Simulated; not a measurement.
Calculated with an electronic-structure code (gas phase, PBE0-D4/def2-TZVP geometries, no zero-point term in ΔE). CCSD(T)/CBS is the MP2 limit (def2-TZVPP, def2-QZVPP) plus CCSD(T) − MP2 in def2-TZVPP, frozen cores. Functionals use def2-TZVPP. For Ge outer-core shells are correlated without core-valence functions, which leaves a few kJ/mol of doubt a bond. Scalar relativity is left out up to krypton. Each species was taken in one conformer, which may not be the lowest.

Consider the redistribution: `C[BH][AlH][OH]` + `C#[C][GeH2][SiH3]` → `C#[C][AlH][OH]` + `C[BH][GeH2][SiH3]`.

Q: Is it downhill or uphill in electronic energy at CCSD(T)/CBS, and by how much? (Estimate.)

A: The calculation gave: Downhill: ΔE = -0.89 eV.

Q: What do these levels give: PBE-D4, r2SCAN-D4, ωB97M-V, MP2/def2-TZVPP, HF/def2-QZVPP, MP2/def2-QZVPP? (Best estimate.)

A: the program gave: PBE-D4 -0.86, r2SCAN-D4 -0.94, ωB97M-V -0.88, MP2/def2-TZVPP -0.89, HF/def2-QZVPP -0.80, MP2/def2-QZVPP -0.91 eV.

Largest T1 diagnostic among the species: 0.014.

In def2-TZVPP, CCSD(T) changes the Hartree–Fock value by −0.05 eV (the triples alone add −0.01 eV) and MP2 changes it by −0.09 eV.

Wall times of runs on species here (7 to 13 atoms): PBE-D4/def2-TZVPP single point (4 runs), 2.3 to 3.4 s each on 2 to 4 threads; PBE0-D4/def2-TZVP vibrational analysis (2 runs), 1.8 to 2.2 min each on 2 threads. They ran on various Arm Neoverse and Intel Xeon processors. The hosts were shared, so the times are rough. The program was a development build.
